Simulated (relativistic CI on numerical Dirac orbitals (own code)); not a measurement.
Line list: Electric-dipole lines, Ds XLVII

Calculated at this level of theory: Dirac-Coulomb-Breit CI, KLI orbitals optimised for each configuration, a model potential for QED, unscaled Slater integrals (own radial code, finite nucleus).

CI space (outside the closed core [Kr] 4d10): 4f14.5s2.5p2, 4f14.5s.5p3, 4f14.5s2.5p.5d, 4f14.5p4, 4f14.5s2.5d2, 4f14.5s2.5p.5f, 4f14.5s.5p2.5d, 4f14.5s2.5p.5g, 4f14.5s2.5f2, 4f14.5s.5p2.5f, 4f14.5p2.5d2, 4f12.5s2.5p4, 4f14.5s2.5d.5f, 4f14.5s.5p2.5g, 4f14.5s2.5p.6s, 4f14.5p3.5d, 4f14.5s.5p.5d2, 4f13.5s2.5p3, 4f14.5s2.5g2, 4f14.5s2.5d.6s, 4f13.5s.5p4, 4f14.5p2.5f2, 4f14.5s2.5d.5g, 4f14.5s2.5p.6p, 4f14.5p3.5f, 4f14.5s.5p.5d.5f, 4f14.5s2.5f.6s, 4f14.5p3.6s, 4f14.5s.5p.5d.6s, 4f13.5s.5p3.5d, 4f13.5s2.5p.5d2, 4f14.5p2.5g2, 4f14.5s.5p2.6s, 4f14.5s2.5p.6d, 4f13.5s2.5p2.5d, 4f14.5s2.5f.5g. Levels of other configurations are missing.

| λ vac (Å) | Lower | Upper | A (s⁻¹) | log gf | S velocity/length |
| --- | --- | --- | --- | --- | --- |
| 29.559 | 4f13.5s2.5p3 3F_4 [35] | 4f13.5s2.5p2.5d 3F°_4 [354] | 7.52e+12 | 0.95 | 0.99 |
| 29.564 | 4f13.5s2.5p3 3G_5 [32] | 4f13.5s2.5p2.5d 3G°_5 [341] | 8.77e+12 | 1.10 | 0.99 |
| 29.648 | 4f14.5s2.5p.5d 3F°_2 [6] | 4f14.5s2.5d2 3F_2 [80] | 5.72e+12 | 0.58 | 1.01 |
| 29.713 | 4f13.5s2.5p3 3F_3 [34] | 4f13.5s2.5p2.5d 3G°_4 [343] | 8.39e+12 | 1.00 | 1.00 |
| 29.739 | 4f13.5s2.5p3 3F_4 [35] | 4f13.5s2.5p2.5d 3G°_5 [347] | 7.77e+12 | 1.05 | 1.00 |
| 29.757 | 4f13.5s2.5p3 3G_5 [32] | 4f13.5s2.5p2.5d 3H°_6 [331] | 7.26e+12 | 1.10 | 1.00 |
| 29.966 | 4f14.5s.5p2.5d 3D_2 [13] | 4f14.5s.5p.5d2 3D°_2 [138] | 9.85e+12 | 0.82 | 0.97 |
| 30.019 | 4f14.5s2.5p2 3P_0 [1] | 4f14.5s2.5p.5d 3D°_1 [7] | 8.45e+12 | 0.53 | 0.99 |
| 30.032 | 4f14.5s2.5p2 3P_1 [2] | 4f14.5s2.5p.5d 3P°_1 [26] | 5.29e+12 | 0.33 | 0.99 |
| 30.080 | 4f14.5s.5p3 3D°_1 [5] | 4f14.5s.5p2.5d 3F_2 [61] | 5.66e+12 | 0.58 | 1.01 |
| 30.188 | 4f14.5s2.5p2 3P_1 [2] | 4f14.5s2.5p.5d 3D°_2 [23] | 3.11e+12 | 0.33 | 0.99 |
| 30.193 | 4f14.5s2.5p.5f 3G_4 [29] | 4f14.5s2.5d.5f 3H°_5 [287] | 5.54e+12 | 0.92 | 1.01 |
| 30.200 | 4f14.5s2.5p.5d 3P°_2 [8] | 4f14.5s2.5d2 3P_2 [96] | 4.89e+12 | 0.52 | 1.01 |
| 30.204 | 4f14.5s.5p3 3P°_2 [4] | 4f14.5s.5p2.5d 3D_2 [52] | 6.03e+12 | 0.62 | 1.01 |
| 30.243 | 4f14.5s.5p2.5d 3D_3 [14] | 4f14.5s.5p.5d2 3F°_4 [181] | 6.57e+12 | 0.91 | 0.97 |
| 30.262 | 4f14.5s.5p2.5d 3F_2 [15] | 4f14.5s.5p.5d2 3F°_2 [187] | 6.35e+12 | 0.64 | 0.97 |
| 30.297 | 4f14.5s.5p3 3D°_1 [5] | 4f14.5s.5p2.5d 3D_1 [57] | 7.60e+12 | 0.50 | 1.01 |
| 30.298 | 4f14.5s2.5p2 1D_2 [3] | 4f14.5s2.5p.5d 3F°_3 [25] | 5.45e+12 | 0.72 | 0.99 |
| 30.322 | 4f14.5s.5p2.5d 3F_2 [15] | 4f14.5s.5p.5d2 3G°_3 [186] | 6.29e+12 | 0.78 | 0.96 |
| 30.323 | 4f14.5s2.5p.5d 3F°_3 [9] | 4f14.5s2.5d2 1G_4 [95] | 5.81e+12 | 0.86 | 1.01 |
| 30.324 | 4f14.5s.5p2.5d 3D_3 [14] | 4f14.5s.5p.5d2 5D°_3 [179] | 6.50e+12 | 0.80 | 0.96 |
| 30.326 | 4f14.5s.5p3 3P°_2 [4] | 4f14.5s.5p2.5d 3D_3 [50] | 4.80e+12 | 0.67 | 1.02 |
| 30.375 | 4f14.5s.5p3 3D°_3 [17] | 4f14.5s.5p2.5d 3F_4 [197] | 4.54e+12 | 0.75 | 1.01 |
| 30.446 | 4f14.5s2.5p2 1D_2 [3] | 4f14.5s2.5p.5d 3D°_2 [23] | 4.03e+12 | 0.45 | 0.99 |
| 30.454 | 4f14.5s2.5p.5f 3G_3 [22] | 4f14.5s2.5d.5f 3H°_4 [272] | 6.41e+12 | 0.90 | 1.01 |
| 30.503 | 4f14.5s2.5p.5d 3F°_3 [9] | 4f14.5s2.5d2 3F_3 [91] | 3.51e+12 | 0.53 | 1.00 |
| 30.753 | 4f14.5s2.5p.5d 3D°_1 [7] | 4f14.5s2.5d2 3F_2 [80] | 6.95e+12 | 0.69 | 1.00 |
| 34.567 | 4f14.5s2.5p.5d 3F°_3 [9] | 4f14.5s.5p2.5d 1F_3 [78] | 2.70e+12 | 0.53 | 0.98 |
| 34.615 | 4f14.5s2.5p2 3P_1 [2] | 4f14.5s.5p3 3P°_1 [19] | 3.35e+12 | 0.26 | 0.99 |
| 34.727 | 4f14.5s2.5p.5d 3F°_2 [6] | 4f14.5s.5p2.5d 3G_3 [55] | 3.62e+12 | 0.66 | 0.98 |
| 34.782 | 4f14.5s2.5p.5d 3F°_3 [25] | 4f14.5s.5p2.5d 3F_3 [220] | 5.15e+12 | 0.82 | 0.98 |
| 34.889 | 4f14.5s2.5p2 1D_2 [3] | 4f14.5s.5p3 1D°_2 [20] | 4.39e+12 | 0.60 | 0.98 |
| 34.984 | 4f14.5s2.5p.5d 3D°_1 [7] | 4f14.5s.5p2.5d 3F_2 [61] | 4.62e+12 | 0.63 | 0.98 |
| 35.361 | 4f14.5s2.5p.5d 3F°_3 [9] | 4f14.5s.5p2.5d 3F_4 [74] | 2.01e+12 | 0.53 | 0.98 |
| 35.554 | 4f14.5s2.5p.5d 3P°_2 [8] | 4f14.5s.5p2.5d 3D_3 [72] | 3.52e+12 | 0.67 | 0.98 |
| 50.373 | 4f14.5s2.5p.5d 3F°_2 [6] | 4f14.5s2.5p.5f 3G_3 [22] | 1.24e+12 | 0.52 | 0.99 |
| 50.884 | 4f14.5s2.5p.5d 3F°_3 [25] | 4f14.5s2.5p.5f 3G_4 [112] | 1.99e+12 | 0.84 | 0.98 |
| 56.871 | 4f14.5s2.5p2 3P_2 [10] | 4f14.5s2.5p.5d 3D°_3 [36] | 1.87e+12 | 0.80 | 0.99 |
| 56.999 | 4f14.5s.5p3 3D°_3 [17] | 4f14.5s.5p2.5d 3F_4 [74] | 1.10e+12 | 0.68 | 0.99 |
| 57.045 | 4f14.5s2.5p.5d 3D°_3 [36] | 4f14.5s2.5p.5f 1G_4 [128] | 2.49e+12 | 1.04 | 0.99 |
| 58.368 | 4f14.5s2.5p2 3P_1 [2] | 4f14.5s2.5p.5d 3P°_2 [8] | 9.14e+11 | 0.37 | 0.98 |
| 58.412 | 4f14.5s2.5p.5d 3P°_2 [8] | 4f14.5s2.5p.5f 3D_3 [28] | 9.83e+11 | 0.55 | 0.99 |
| 58.547 | 4f14.5s2.5p.5d 3F°_3 [9] | 4f14.5s2.5p.5f 3G_4 [29] | 8.84e+11 | 0.61 | 0.99 |
| 58.709 | 4f14.5s.5p3 3P°_2 [4] | 4f14.5s.5p2.5d 3D_3 [14] | 7.80e+11 | 0.45 | 0.99 |
| 59.177 | 4f14.5s2.5p2 1D_2 [3] | 4f14.5s2.5p.5d 3F°_3 [9] | 8.13e+11 | 0.48 | 0.99 |

Terms are leading LS components. Brackets give the number of a level in order of energy, since labels repeat. The list gives strong lines, with weight on those to low levels, among the lowest 400 of 3099 levels, so that lines to higher ones, which can be the strongest, are missing. Levels whose partners in the same complex of configurations lie outside the list can be far off, and so can their lines. Rates are taken at the computed energies, electric ones in the length gauge. A velocity-to-length ratio far from 1 marks an uncertain rate.

At this charge energies of transitions that change n are usually good to better than 1 %, and those within a shell (Δn = 0) to a few per cent.

Task: From the table, what is the radiative lifetime of 4f14.5s2.5d2 3F_2?

Result: The listed rates from this level add up to about 1.27e+13 s⁻¹, 99 % of its decay; with all channels τ = 7.83e-14 s.

LS names give the leading component of a level, which can be under half, so a name can repeat, a term be missing and a line seem to break the LS rules.

The run behind this took 3.1 s (wall time) on one thread (processor not recorded).
